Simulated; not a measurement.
**Molecular dynamics of CH₅NO₂Si₂**

Input file:

```yaml
crystal:
  periodic: [false, false, false]
  atoms:
    - { symbol: "N", position_ang: [1.022114, -1.985796, 1.266486] }
    - { symbol: C, position_ang: [0.424528, -1.027908, 0.569642] }
    - { symbol: O, position_ang: [-0.87607, -0.48382, 0.875438] }
    - { symbol: Si, position_ang: [-1.041486, 0.719256, -0.456741] }
    - { symbol: O, position_ang: [-1.354274, 2.285709, 0.174636] }
    - { symbol: Si, position_ang: [0.997948, -0.093632, -0.994781] }
    - { symbol: H, position_ang: [0.321354, -2.225978, 2.064066] }
    - { symbol: H, position_ang: [-2.234566, 0.441497, -1.254212] }
    - { symbol: H, position_ang: [-0.53453, 2.482946, 0.773257] }
    - { symbol: H, position_ang: [2.175773, 0.748451, -0.809622] }
    - { symbol: H, position_ang: [1.164608, -0.917824, -2.18757] }
basis:
  gaussian: { orbitals: STO-3G }
hamiltonian:
  xc: pbe
  dispersion: d4
md:
  timestep: 1.0
  n_steps: 255
  ensemble: nve
  temperature: 300.0
  initial_velocities: maxwell_boltzmann
  seed: 498613
```

Launched with:

```bash
$ dft run input.yaml --threads 1 --pin off --max-ram 2048MiB --backend cpu --events-out ev --progress --plain --runs-dir out
```

It starts from a relaxed structure.

Output, in part (step lines, the closing report, with atoms numbered from 0):

```
md step     0: t =     0.00 fs  T =   300.0 K  F+E_penalty+E_count = -22170.20410059 eV  E_kin = 0.349002 eV  conserved = -22169.85509860 eV  (26 SCF iters)
[... lines left out ...]
Total energy: -22170.03615904 eV, -814.7338014546 hartree
Atom 0 at     0.941856    -2.113590     1.141656 Å, force     0.012588    -0.201376     0.189129 eV/Å
Atom 1 at     0.459735    -1.022966     0.576985 Å, force    -0.291956     0.362927    -0.371717 eV/Å
Atom 2 at    -0.765826    -0.360747     0.958230 Å, force    -0.122747    -0.652513     1.178694 eV/Å
Atom 3 at    -1.021477     0.713489    -0.406265 Å, force    -0.110569    -0.632135    -1.096780 eV/Å
Atom 4 at    -1.450364     2.284937     0.050863 Å, force    -0.109018     0.580407     0.371506 eV/Å
Atom 5 at     1.000972    -0.083582    -0.968015 Å, force    -0.239332    -0.039242     0.233042 eV/Å
Atom 6 at     0.203284    -2.348598     1.899465 Å, force     0.017763    -0.140202     0.300791 eV/Å
Atom 7 at    -2.155426     0.194036    -1.170163 Å, force    -0.090348     0.270905    -0.046498 eV/Å
Atom 8 at    -0.738678     2.517556     0.764669 Å, force    -0.039254     0.152468    -0.072311 eV/Å
Atom 9 at     2.108793     0.755655    -0.689670 Å, force     0.890942     0.672232     0.105270 eV/Å
Atom 10 at     1.303999    -0.933119    -2.072943 Å, force     0.081931    -0.373470    -0.791126 eV/Å
Dipole moment:    -0.123736     0.552219    -0.249586 e Å
```

The steps, from the saved trajectory:

```csv
time (fs),T (K),potential energy less start (eV),conserved less start (meV/atom)
0,300,0.000,0.00
8,150,0.177,0.17
16,95,0.244,0.50
24,145,0.185,0.43
32,193,0.126,0.18
40,161,0.164,0.21
48,147,0.182,0.46
56,130,0.203,0.49
64,142,0.186,0.14
72,172,0.150,0.08
80,135,0.196,0.39
88,100,0.238,0.55
96,127,0.204,0.34
104,202,0.116,0.13
112,142,0.186,0.28
120,65,0.278,0.49
128,153,0.174,0.33
136,175,0.147,0.18
144,159,0.167,0.25
152,142,0.189,0.47
160,173,0.152,0.41
168,116,0.216,0.21
176,174,0.148,0.15
184,185,0.138,0.38
192,134,0.198,0.49
200,154,0.173,0.31
208,210,0.106,0.14
216,172,0.152,0.27
224,89,0.251,0.49
232,148,0.180,0.37
240,190,0.130,0.17
248,149,0.178,0.26
```

All steps were run. The conserved energy stayed within 0.62 meV per atom of its start (net change 0.24 meV per atom), so the integration is sound. Over the second half the temperature averaged 0.52 of the 300 K drawn at the start: a run that starts near a minimum puts about half its kinetic energy into the potential. A run of 0.26 ps of so small a system gives no equilibrium averages. Limits of this set-up: minimal basis.

The same pairs are bonded in the first frame and the last. Pairs count as bonded within 1.25 times the sum of covalent radii (0.12 Å more for H–H).

Last frame:

```xyz
11
Properties=species:S:1:pos:R:3
N 0.942 -2.114 1.142
C 0.460 -1.023 0.577
O -0.766 -0.361 0.958
Si -1.022 0.714 -0.406
O -1.450 2.285 0.051
Si 1.001 -0.084 -0.968
H 0.203 -2.349 1.899
H -2.155 0.194 -1.170
H -0.739 2.518 0.765
H 2.109 0.756 -0.690
H 1.304 -0.933 -2.073
```

Time of the run: 12 min on 1 thread of Arm Neoverse V1, with other jobs on the host, peak memory 0.1 GiB.
